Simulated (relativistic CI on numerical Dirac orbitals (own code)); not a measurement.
# Radial parameters of At⁵¹⁺

Calculated at this level of theory: Dirac-Coulomb-Breit CI, orbitals from a KLI potential per configuration, model QED (radiative potential, 1s self-energy scaled to tabulated hydrogen-like ionisation energies), unscaled Slater integrals (own radial code, finite nucleus).

Slater integrals F^k, G^k are unscaled and averaged over j, outside the closed core [Ar] 3d10; ζ comes from projecting the Hamiltonian with its Breit term on Σ l·s of the shell.

- 4s²4p⁴: F^2(4p,4p) = 300750, ζ(4p) = 1.0743e+06 cm⁻¹; <r>(4p) = 0.3359, <r^2>(4p) = 0.1281 (bohr units).
- 4s4p⁵: G^1(4s,4p) = 393610, ζ(4p) = 1.0737e+06 cm⁻¹; <r>(4s) = 0.3258, <r^2>(4s) = 0.1196, <r>(4p) = 0.336, <r^2>(4p) = 0.1281 (bohr units).
- 4s²4p³4d: F^2(4p,4p) = 300700, ζ(4p) = 1.0754e+06, F^2(4p,4d) = 297410, G^1(4p,4d) = 364890, G^3(4p,4d) = 234820, ζ(4d) = 134060 cm⁻¹; <r>(4p) = 0.336, <r^2>(4p) = 0.1281, <r>(4d) = 0.3332, <r^2>(4d) = 0.1271 (bohr units).

Averages of the first 10 configurations, taken without configuration mixing, which lowers the lowest level and can move excited configurations by several eV; other configurations of the list can lie among them:

| Configuration | Parity | States | Average energy above the lowest level (eV) |
| --- | --- | --- | --- |
| 4s²4p⁴ | even | 15 | 137.2 |
| 4s4p⁵ | odd | 12 | 411.9 |
| 4s²4p³4d | odd | 200 | 428.4 |
| 4p⁶ | even | 1 | 700.0 |
| 4s²4p³4f | even | 280 | 677.0 |
| 4s4p⁴4d | even | 300 | 697.1 |
| 4s4p⁴4f | odd | 420 | 946.1 |
| 4p⁵4d | odd | 60 | 979.4 |
| 4s²4p²4d4f | odd | 2100 | 969.1 |
| 4s4p³4d² | odd | 1800 | 986.3 |

Time and hardware: the run behind this took 1.7 s of wall time on one thread of Intel Xeon 6975P-C (Granite Rapids). The host was shared with other jobs, which can slow a run.
